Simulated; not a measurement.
Species: the iodine ion I3+. Configuration: [Kr] 4d10 5s2 5p1.5 6p0.5 (fractional occupations, a model configuration).

Method: Dirac Kohn-Sham, LDA (Slater exchange, VWN5 correlation), spin-unpolarised, spherical densities, point nucleus; open shells fill j = l - 1/2 first; computed with a radial shooting solver on a logarithmic mesh with Libxc functionals.

Energy parts (hartree):
total: -7110.68964
kinetic: 7535.65212
electron-nucleus: -17224.25533
Hartree: 2752.53939
exchange-correlation: -174.62582

Orbitals (lengths in bohr, moments of r in powers of bohr; <r^-3> diverges for s and p1/2; r(max) is where P^2 peaks):
orbital,occ.,eigenvalue (hartree),r(max),<r^4>,<1/r>,<r^-3>,small-component weight
1s1/2,2,-1211.251,0.01755,2.650e-06,56.79,-,3.81e-02
2s1/2,2,-188.2142,0.09935,0.0004505,13.25,-,8.13e-03
2p1/2,2,-176.7604,0.07614,0.0002873,13.24,-,8.17e-03
2p3/2,4,-165.7965,0.08094,0.0003447,12.21,5226,7.76e-03
3s1/2,2,-39.00346,0.2862,0.01945,4.723,-,2.41e-03
3p1/2,2,-34.25948,0.2724,0.01852,4.637,-,2.35e-03
3p3/2,4,-32.19685,0.2832,0.02132,4.382,1004,2.24e-03
3d3/2,4,-23.80651,0.2297,0.01734,4.240,160.9,2.12e-03
3d5/2,6,-23.37226,0.2328,0.01813,4.174,148.8,2.09e-03
4s1/2,2,-7.89694,0.6803,0.5637,1.906,-,6.95e-04
4p1/2,2,-6.23859,0.6979,0.7027,1.796,-,6.33e-04
4p3/2,4,-5.83190,0.7225,0.8122,1.713,198.2,5.96e-04
4d3/2,4,-3.15901,0.7722,1.579,1.463,24.25,4.55e-04
4d5/2,6,-3.09495,0.7809,1.658,1.442,22.21,4.45e-04
5s1/2,2,-1.79472,1.640,19.56,0.7259,-,1.42e-04
5p1/2,1.5,-1.37707,1.820,32.16,0.6394,-,1.14e-04
5p3/2,0,-1.32046,1.885,36.60,0.6156,27.72,1.07e-04
5d3/2,0,-0.76324,2.496,129.4,0.4495,2.430,6.21e-05
5d5/2,0,-0.75684,2.520,133.7,0.4454,2.248,6.13e-05
6s1/2,0,-0.69484,3.711,388.8,0.3344,-,4.12e-05
6p1/2,0.5,-0.57140,4.229,635.7,0.2962,-,3.41e-05
6p3/2,0,-0.55711,4.341,694.7,0.2890,7.088,3.30e-05
7p1/2,0,-0.30458,7.694,5362,0.1793,-,1.76e-05
7p3/2,0,-0.29816,7.849,5780,0.1755,3.185,1.70e-05

The highest occupied level is 6p1/2 at -15.549 eV. The configuration is held as typed, so some empty levels lie below it. The density falls to 0.001 e/bohr^3 at r = 4.07 bohr.

Timing: the run behind this took 0.22 s of wall time on one thread (processor not recorded).
